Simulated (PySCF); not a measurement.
A survey of 17O NMR shifts

Relativity neglected, one computed conformer, one averaged value for each set of equivalent atoms, no solvent. Coordinates at the GFN2-xTB level; shieldings: GIAO PBE0/pcSseg-1; PySCF.

Shieldings were converted by a linear fit to measured shifts: 17O (scatter 10.7 ppm rms, 12.2 ppm with the 3 outliers that the fit left out vs liquid water, solution or neat liquid). Occasional misses reach two or three times the rms, and more in compound classes unlike the fitted ones.

(1) Give the 17O shifts of `CC(=O)N[SiH]1OCCCO1`, `CCS(=O)(=O)C[SiH2]O`, `CCO[SiH2][C@@H]1CCN1`.

(2) Match the shifts 594.4, 17.2, -21.9 ppm to `COC[C@@H]1CN[SiH2]C1`, `CO[C@H]1CS1`, `CCN[SiH2][C@H](C)C=O`.

Results:

(1) 
```json
{"compound": "[CH3:1][C:2](=[O:3])[NH:4][SiH:5]1[O:6][CH2:7][CH2:8][CH2:9][O:10]1", "environment": "O3: amide-type carbonyl oxygen", "δ (ppm)": "375.3"}
{"compound": "[CH3:1][C:2](=[O:3])[NH:4][SiH:5]1[O:6][CH2:7][CH2:8][CH2:9][O:10]1", "environment": "O6/10: oxygen bonded to C, Si, in a 6-membered ring (×2)", "δ (ppm)": "8.3"}
{"compound": "[CH3:1][CH2:2][S:3](=[O:4])(=[O:5])[CH2:6][SiH2:7][OH:8]", "environment": "O4/5: S=O oxygen (×2)", "δ (ppm)": "161.5"}
{"compound": "[CH3:1][CH2:2][S:3](=[O:4])(=[O:5])[CH2:6][SiH2:7][OH:8]", "environment": "O8: oxygen bonded to Si, H", "δ (ppm)": "-32.2"}
{"compound": "CCO[SiH2][C@@H]1CCN1", "environment": "oxygen bonded to C, Si", "δ (ppm)": "-7.7"}
```

(2) 594.4: CCN[SiH2][C@H](C)C=O (aldehyde oxygen); 17.2: CO[C@H]1CS1 (ether oxygen); -21.9: COC[C@@H]1CN[SiH2]C1 (ether oxygen).

In solution the two oxygens of a carboxylic acid give one averaged line by proton exchange, and hydrogen bonding shields acid and N–H amide carbonyl oxygens by tens of ppm; neither is in these numbers.

Time and hardware: 6 timed runs behind this (PBE0/pcSseg-1 NMR shielding; inputs of 11 to 21 atoms) needed 11 s to 1.9 min of wall time each (median 76 s), on one thread of various Arm Neoverse and Intel Xeon processors. The hosts were shared with other jobs, which can slow a run.
